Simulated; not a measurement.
Reaction (formal exchange of groups at the Al–N bond): `[NH2][Al]([Cl])[Cl]` + propene → `C=C[CH2][Al]([Cl])[Cl]` + NH₃

Calculated with an electronic-structure code (gas phase, PBE0-D4/def2-TZVP geometries, no zero-point term in ΔE). CBS: MP2 limit from def2 TZ/QZ plus the TZ coupled-cluster correction, frozen cores. This one scheme is used for every species. DFT in def2-TZVPP. Each species was taken in one conformer, which may not be the lowest.

```json
{"level": "PBE-QIDH", "ΔE (kJ/mol)": "85.8"}
{"level": "CAM-B3LYP", "ΔE (kJ/mol)": "106.2"}
{"level": "LC-ωPBE", "ΔE (kJ/mol)": "92.0"}
{"level": "MP2/def2-TZVPP", "ΔE (kJ/mol)": "86.7"}
```

(1) What does CCSD(T)/CBS give? (Best estimate.)

Largest T1 diagnostic among the species: 0.010.

Answers

(1) The calculation gave: +90.4 kJ/mol. The listed levels differ from it by -4.6, 15.8, 1.6, -3.7 kJ/mol.

Leaving LDA and LC-ωPBE aside and taking each functional with its dispersion term where it has one, the values, not all of them listed here, spread over 23.1 kJ/mol, from PBE-D4 to CAM-B3LYP-D4. LDA lies −8.6 kJ/mol from PBE without D4. In def2-TZVPP, CCSD(T) changes the Hartree–Fock value by −29.4 kJ/mol (the triples alone add −5.9 kJ/mol) and MP2 changes it by −33.8 kJ/mol. From BLYP to BHLYP (50 % exact exchange), in def2-TZVPP and without D4, ΔE moves by +3.5 kJ/mol.

CCSD(T)/CBS has its own doubt, a few kJ/mol and more with outer-core shells, so smaller differences from it don't rank the levels.

Wall times of runs on species here (4 to 11 atoms): PBE-D4/def2-TZVPP single point (4 runs), 1.1 to 5.5 s each; CAM-B3LYP-D4/def2-TZVPP single point (4 runs), 0.56 to 8.5 s each; CCSD(T)/def2-TZVPP single point (4 runs), 1.6 s to 5.8 min each; PBE0-D4/def2-TZVP vibrational analysis (4 runs), 7.5 s to 5 min each. They ran on 2 to 4 threads of AMD EPYC 7R13 or Arm Neoverse V1 (where recorded). Some hosts were shared with other jobs. The program was a development build.
